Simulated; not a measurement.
All-electron atom: the mendelevium ion Md+ in [Rn] 5f13 7s1.

Method: Dirac Kohn-Sham, exchange-only LDA, spin-unpolarised, spherical densities, finite nucleus; open shells fill j = l - 1/2 first; Fermi nuclear charge, rms radius 5.89 fm (estimated from 0.836 A^(1/3) + 0.57 fm); computed with a radial shooting solver on a logarithmic mesh with Libxc functionals.

Energy parts (hartree):
total: -35782.7135
kinetic: 46378.6483
electron-nucleus: -94771.6557
Hartree: 13153.6807
exchange: -543.3868

Orbitals (lengths in bohr, moments of r in powers of bohr; <r^-3> diverges for s and p1/2):
[
 {"orbital": "1s1/2", "occ.": "2", "eigenvalue (hartree)": "-5353.050", "<1/r>": "146.2", "<r^-3>": "-"},
 {"orbital": "2s1/2", "occ.": "2", "eigenvalue (hartree)": "-1037.287", "<1/r>": "37.86", "<r^-3>": "-"},
 {"orbital": "2p1/2", "occ.": "2", "eigenvalue (hartree)": "-1005.508", "<1/r>": "37.97", "<r^-3>": "-"},
 {"orbital": "2p3/2", "occ.": "4", "eigenvalue (hartree)": "-779.4373", "<1/r>": "25.41", "<r^-3>": "49850"},
 {"orbital": "3s1/2", "occ.": "2", "eigenvalue (hartree)": "-269.4190", "<1/r>": "13.60", "<r^-3>": "-"},
 {"orbital": "3p1/2", "occ.": "2", "eigenvalue (hartree)": "-254.4365", "<1/r>": "13.54", "<r^-3>": "-"},
 {"orbital": "3p3/2", "occ.": "4", "eigenvalue (hartree)": "-201.0960", "<1/r>": "10.20", "<r^-3>": "12890"},
 {"orbital": "3d3/2", "occ.": "4", "eigenvalue (hartree)": "-177.3941", "<1/r>": "10.11", "<r^-3>": "2317"},
 {"orbital": "3d5/2", "occ.": "6", "eigenvalue (hartree)": "-167.2176", "<1/r>": "9.508", "<r^-3>": "1678"},
 {"orbital": "4s1/2", "occ.": "2", "eigenvalue (hartree)": "-72.22561", "<1/r>": "5.837", "<r^-3>": "-"},
 {"orbital": "4p1/2", "occ.": "2", "eigenvalue (hartree)": "-65.19544", "<1/r>": "5.737", "<r^-3>": "-"},
 {"orbital": "4p3/2", "occ.": "4", "eigenvalue (hartree)": "-50.64276", "<1/r>": "4.589", "<r^-3>": "3578"},
 {"orbital": "4d3/2", "occ.": "4", "eigenvalue (hartree)": "-39.51180", "<1/r>": "4.420", "<r^-3>": "616.6"},
 {"orbital": "4d5/2", "occ.": "6", "eigenvalue (hartree)": "-36.94276", "<1/r>": "4.207", "<r^-3>": "432.7"},
 {"orbital": "4f5/2", "occ.": "6", "eigenvalue (hartree)": "-22.25861", "<1/r>": "3.973", "<r^-3>": "112.8"},
 {"orbital": "4f7/2", "occ.": "8", "eigenvalue (hartree)": "-21.54055", "<1/r>": "3.893", "<r^-3>": "104.2"},
 {"orbital": "5s1/2", "occ.": "2", "eigenvalue (hartree)": "-16.77777", "<1/r>": "2.661", "<r^-3>": "-"},
 {"orbital": "5p1/2", "occ.": "2", "eigenvalue (hartree)": "-13.83955", "<1/r>": "2.552", "<r^-3>": "-"},
 {"orbital": "5p3/2", "occ.": "4", "eigenvalue (hartree)": "-10.01430", "<1/r>": "2.107", "<r^-3>": "933.5"},
 {"orbital": "5d3/2", "occ.": "4", "eigenvalue (hartree)": "-5.70975", "<1/r>": "1.888", "<r^-3>": "138.3"},
 {"orbital": "5d5/2", "occ.": "6", "eigenvalue (hartree)": "-5.14676", "<1/r>": "1.800", "<r^-3>": "94.87"},
 {"orbital": "5f5/2", "occ.": "6", "eigenvalue (hartree)": "-0.44353", "<1/r>": "1.264", "<r^-3>": "13.10"},
 {"orbital": "5f7/2", "occ.": "7", "eigenvalue (hartree)": "-0.36494", "<1/r>": "1.217", "<r^-3>": "11.54"},
 {"orbital": "6s1/2", "occ.": "2", "eigenvalue (hartree)": "-2.46604", "<1/r>": "1.097", "<r^-3>": "-"},
 {"orbital": "6p1/2", "occ.": "2", "eigenvalue (hartree)": "-1.59132", "<1/r>": "0.9707", "<r^-3>": "-"},
 {"orbital": "6p3/2", "occ.": "4", "eigenvalue (hartree)": "-1.01945", "<1/r>": "0.7711", "<r^-3>": "126.1"},
 {"orbital": "7s1/2", "occ.": "1", "eigenvalue (hartree)": "-0.33202", "<1/r>": "0.3587", "<r^-3>": "-"}
]

The highest occupied level is 7s1/2 at -9.035 eV. Summed over all electrons, <r^2> = 66.88 bohr^2, which gives a Langevin (diamagnetic) susceptibility term of -53 x 10^-6 cm^3/mol. For comparison, the ionisation energy in NIST's Atomic Spectra Database is 12.4 eV (semi-empirical). In exact Kohn-Sham theory the highest level is minus the ionisation energy, but local and semilocal functionals leave it too shallow, through self-interaction and a potential that decays too fast; potentials with the right tail come closer.

Beside tabulated values, note that spin-unpolarised runs miss the spin-polarisation part of the exchange energy of open shells.

Timing: the run behind this took 0.22 s of wall time on one thread (processor not recorded).
